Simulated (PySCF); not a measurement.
**Vertical excitation energies**

C6H2FNOS.
SMILES: `N#Cc1coc(F)cc1=S`

Theory: PySCF, TDDFT wB97X-D/def2-SVPD, vertical, gas phase, core orbitals frozen in the response. Isolated species at its PBE0-D3(BJ)/def2-SVP geometry, gas phase.

**Question.** List the vertical singlet excitations with oscillator strengths and describe the spectrum.

**Answer.** 

```
state  E (eV)  λ (nm)  ν̃ (cm⁻¹)       f  symmetry  main configurations (H = HOMO, L = LUMO)
   S1    2.53   490.5      20390  0.0000         –                                 H→L (93%)
   S2    4.13   300.5      33270  0.0003         –                               H→L+1 (95%)
   S3    4.28   289.7      34510   0.148        A′                H-1→L (62%), H-1→L+1 (35%)
   S4    4.55   272.6      36680   0.209        A′                H-1→L+1 (63%), H-1→L (32%)
   S5    5.63   220.2      45410   0.059        A′                               H-2→L (96%)
   S6    6.31   196.6      50870   0.029        A′     H→L+2 (51%), H→L+3 (19%), H→L+6 (14%)
```

The lowest singlet lies at 2.53 eV (490 nm, visible) and is dark (f under 0.0005); its leading configuration is HOMO→LUMO (93%). The strongest level in the table is S4 at 4.55 eV (273 nm, f = 0.209). Löwdin shares by element: HOMO sulfur 77%, carbon 13% or more; LUMO carbon 39% or more, sulfur 28%, oxygen 11% (atoms not listed hold the other 22%). Weighted by f, the mean energy of these states is 4.72 eV. The listed states span 3.78 eV, and the widest gap between neighbours is 1.60 eV (S1 to S2). Of the 6 states listed, 4 reach f = 0.01 and 2 stay under 0.0005. S1 lies in the visible range (380 to 750 nm), at 490 nm, dark in the vertical dipole picture (f under 0.0005); light of that wavelength is green-blue to blue-green, and its complementary colour is orange to red. Symmetry labels in Cs follow from the direction of the transition dipole and are given only for states with f of 0.002 or more. Only the lowest 6 singlets were computed, as vertical energies without vibronic structure.

Cost: the TDDFT wB97X-D/def2-SVPD run behind this (12 atoms in its input) took 50 s (wall time) on one thread of Arm Neoverse V2, with a peak memory of 1 GiB. The host was shared, so the time is rough.
